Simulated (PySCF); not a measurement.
C₄H₇NO. Atoms are numbered in the order given.

```xyz
13

C      1.8192    -1.3434    -0.5492
N      1.0813    -0.1019    -0.6611
C     -0.0047     0.0239    -0.0077
C     -0.6488    -0.9861     0.9019
C     -0.6969     1.3510    -0.1924
O     -1.7334     1.6496     0.3441
H      1.2178    -2.2014    -0.9004
H      2.7352    -1.2929    -1.1546
H      2.1044    -1.5529     0.4976
H     -1.5790    -0.5761     1.3163
H      0.0290    -1.2524     1.7293
H     -0.8758    -1.9147     0.3531
H     -0.1466     2.0348    -0.8827
```

Geometry optimised at ωB97X-D3(BJ)/def2-SVP. The structure was generated by enumeration; whether it is a known compound was not checked. Other conformers were not sampled.

Method: PySCF with PBE0/def2-TZVP.

ESP charges are fitted to the potential on shells at 1.4 to 2.0 van der Waals radii. Atomic charges (e):

```
atom         IAO  Löwdin  meta-Löwdin  ESP fit  Mulliken
----  ----------  ------  -----------  -------  --------
C1    (withheld)   -0.33        -0.25     0.02     -0.29
N2    (withheld)    0.13        -0.23    -0.63     -0.14
C3    (withheld)   -0.29         0.11     0.71      0.03
C4         -0.48   -0.27        -0.39    -0.70     -0.41
C5    (withheld)   -0.26         0.26     0.18      0.14
O6         -0.39    0.13        -0.38    -0.38     -0.27
H7          0.15    0.12         0.12     0.06      0.13
H8          0.16    0.12         0.13     0.09      0.15
H9          0.14    0.12         0.12     0.05      0.13
H10         0.18    0.14         0.15     0.18      0.17
H11         0.16    0.14         0.13     0.19      0.14
H12         0.16    0.14         0.13     0.19      0.14
H13         0.12    0.12         0.09     0.04      0.09
```

**Question.** Fill in the missing entries. (The exact figures need the calculation; the answer reports its results.)

**Answer.** 
- C1, IAO: -0.32
- N2, IAO: -0.26
- C3, IAO: 0.12
- C5, IAO: 0.25

**Question.** Give the Mayer and Wiberg (Löwdin basis) orders of the bonds. (An estimate is asked for; the answer gives what the named calculation found.)

**Answer.** 
```csv
bond,Mayer,Wiberg
C1–N2,0.96,1.37
N2–C3,1.97,2.15
C3–C4,1.01,1.25
C3–C5,0.96,1.18
C5–O6,2.08,2.75
C1–H7,0.95,0.90
C1–H8,0.97,0.92
C1–H9,0.95,0.90
C4–H10,0.94,0.88
C4–H11,0.95,0.88
C4–H12,0.95,0.88
C5–H13,0.95,0.86
```
